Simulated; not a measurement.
Reactions of CH$_{9}$GeNSi (`[CH3][GeH2][SiH2]N`).

Gas-phase electronic energies from the program, PBE0-D4/def2-TZVP geometries. CBS: MP2 limit from def2 TZ/QZ plus the TZ coupled-cluster correction, frozen cores. This one scheme is used for every species. Functionals use def2-TZVPP. No spin–orbit coupling; open shells (•) take unrestricted orbitals. def2 core potentials past Kr. For Ge, Sn outer-core shells are correlated without core-valence functions, which leaves a few kJ/mol of doubt a bond. Scalar relativity is left out up to krypton. Each species was taken in one conformer, which may not be the lowest.

| reaction | ωB97M-V (kcal/mol) | PBE0-D4 (kcal/mol) | r2SCAN-D4 (kcal/mol) | CCSD(T)/CBS(def2) (kcal/mol) |
| --- | --- | --- | --- | --- |
| `[CH3][GeH2][SiH2]N` + `N[SiH](O)O` → `N[SiH2]O[SiH](N)O` + `[CH3][GeH3]` | -30.6 | -26.8 | -29.1 | -29.4 |
| `[CH3][GeH2][SiH2]N` → `[CH3][GeH2]`• + `N[SiH2]`• | 73.5 | 71.5 | 68.7 | 75.7 |
| `[CH3][GeH2][SiH2]N` + H₂ → `N[SiH2][GeH3]` + CH₄ | -10.8 | -10.8 | -10.4 | -9.9 |
| `[CH3][GeH2][SiH2]N` + `C=CF` → `C=[C](F)[GeH2][CH3]` + `N[SiH3]` | 4.9 | 7.6 | 6.5 | 5.3 |
| `[CH3][GeH2][SiH2]N` + `[OH][SnH3]` → `N[SiH2][O][SnH3]` + `[CH3][GeH3]` | -30.3 | -26.3 | -28.6 | -29.9 |
| `[CH3][GeH2][SiH2]N` → `[CH3][GeH]` + `N[SiH3]` | 39.3 | 44.8 | 45.2 | 41.5 |
| `[CH3][GeH2][SiH2]N` + `OBF` → `N[SiH2]OBF` + `[CH3][GeH3]` | -24.8 | -20.6 | -23.2 | -24.1 |
| `[CH3][GeH2][SiH2]N` + `C[SiH2]O` → `C[SiH2][O][GeH2][CH3]` + `N[SiH3]` | -9.2 | -5.8 | -7.6 | -8.8 |
| `[CH3][GeH2][SiH2]N` + H₂S → `N[SiH2][GeH2][SH]` + CH₄ | -16.5 | -17.2 | -17.3 | -16.1 |

Largest T1 diagnostic: 0.015, for `N[SiH2]`•.

Wall times of runs on species here (2 to 15 atoms): PBE0-D4/def2-TZVPP single point (21 runs), 0.05 to 6 s each on 2 to 4 threads, plus one NVIDIA H100 GPU for 2 of the runs; PBE0-D4/def2-TZVP vibrational analysis (16 runs), 0.15 s to 3.4 min each on 2 to 4 threads. They ran on various AMD EPYC, Arm Neoverse and Intel Xeon processors (where recorded). Some hosts and some GPUs were shared, and the program was a development build.
